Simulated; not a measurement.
Total energies of GaMe2(NH2) (C2H8GaN) from the program at PBE-D4/def2-TZVP, gas phase (1 Eh = 27.2114 eV = 2625.5 kJ/mol). The reference geometry is relaxed at r2SCAN-D4/def2-SVP.

```json
{"state": "charge 0 singlet", "geometry": "reference", "energy (Eh)": "-2060.24474"}
{"state": "charge 1 doublet", "geometry": "reference", "energy (Eh)": "-2059.91626"}
{"state": "free Ga atom (doublet)", "geometry": "–", "energy (Eh)": "-1924.51515"}
{"state": "free C atom (triplet)", "geometry": "–", "energy (Eh)": "-37.79597"}
{"state": "free H atom (doublet)", "geometry": "–", "energy (Eh)": "-0.49962"}
{"state": "free N atom (quartet)", "geometry": "–", "energy (Eh)": "-54.53214"}
```

Q: Work out the vertical ionisation energy to the doublet.

A: E(charge 1 doublet) − E(charge 0 singlet) = -2059.91626 − (-2060.24474) = 0.32848 Eh = 8.94 eV. For comparison, −ε of the highest occupied level is 5.64 eV at this level, 3.30 eV less.

Q: What is the binding energy per atom against free atoms?

A: Atoms: 1 × (-1924.51515) + 2 × (-37.79597) + 8 × (-0.49962) + 1 × (-54.53214) = -2058.63619 Eh. Binding: -2058.63619 − (-2060.24474) = 1.60855 Eh = 43.77 eV, or 3.65 eV for each of 12 atoms (no zero-point energy, no counterpoise term).

At PBE-D4/def2-TZVP the gap within one spin of the charge 1 doublet nearly closes, so an electron or hole may be smeared out by delocalisation error.

Cost: of two timed runs behind this (PBE-D4/def2-TZVP single point; inputs of 12 atoms), the shorter took 3 s of wall time and the longer 8 s, on 4 threads of Intel Xeon at 2.5 GHz. Launch command: `dft run in.yaml --threads 4 --pin off --events-out ev --progress --plain --max-ram 3916MiB`. The hosts were shared, and the program was a development build.
